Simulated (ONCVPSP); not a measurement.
Plane-wave convergence, ONCV potential for aluminium

ONCVPSP 4.0.1 input, shortened (lines: element, Z, core and valence counts, functional; n l f; lmax; l rc ep ncon nbas qcut; lloc lpopt rc5 dvloc0; l nproj debl; icmod fcfact rcfact), PBE, scalar-relativistic:

```
  Al 13.00    3    1        4      upf
    1    0    2.00
    2    0    2.00
    2    1    6.00
    3    0    1.50
    2
    0    2.15    0.00    3    7    2.70
    1    1.80    0.06    5    9    4.10
    2    2.30    0.31    5    8    4.80
    4    5    1.10   -1.00
    0    3    1.50
    1    2    2.40
    2    3    0.70
    3    5.00    1.05
```

In the p channel the program set the typed energies aside and used 0.050, 2.450 Ha. In the d channel the program set the typed energies aside and used 0.050, 0.750, 1.450 Ha.

Problem. For each optimised wave give the share of its norm inside rc, the residual kinetic energy above qcut (Ha) and the cutoffs (Ha) for errors of 10, 1, 0.1 and 0.01 mHa per electron.

Solution.

| wave | norm inside rc | residual KE | 10 mHa | 1 mHa | 0.1 mHa | 0.01 mHa |
| --- | --- | --- | --- | --- | --- | --- |
| 3s | 0.484 | 3.3e-03 | 2.6 | 8.5 | 29.7 | 58.6 |
| s projector 2 | 0.108 | 1.8e-02 | 4.0 | 10.4 | 31.0 | 38.2 |
| s projector 3 | 0.093 | 9.6e-02 | 6.5 | 18.1 | 46.6 | 70.3 |
| p projector 1 | 0.119 | 1.0e-04 | 2.0 | 3.0 | 9.6 | 71.9 |
| p projector 2 | 0.108 | 1.4e-02 | 14.7 | 88.6 | 104.5 | 114.0 |
| d projector 1 | 0.160 | 1.8e-04 | 5.1 | 8.9 | 13.8 | 37.0 |
| d projector 2 | 0.318 | 1.9e-03 | 9.0 | 12.3 | 23.0 | 41.3 |
| d projector 3 | 0.172 | 4.7e-03 | 10.2 | 13.7 | 23.4 | 60.2 |

The occupied waves need 8.5 Ha and 30 Ha for 1 and 0.1 mHa. The cutoffs count occupied waves only; projector 2 of the p channel, the hardest unoccupied one, needs 89 Ha at the loose tolerance.

Cost: the ONCVPSP run behind this needed 4.8 s of wall time on one thread (processor not recorded).
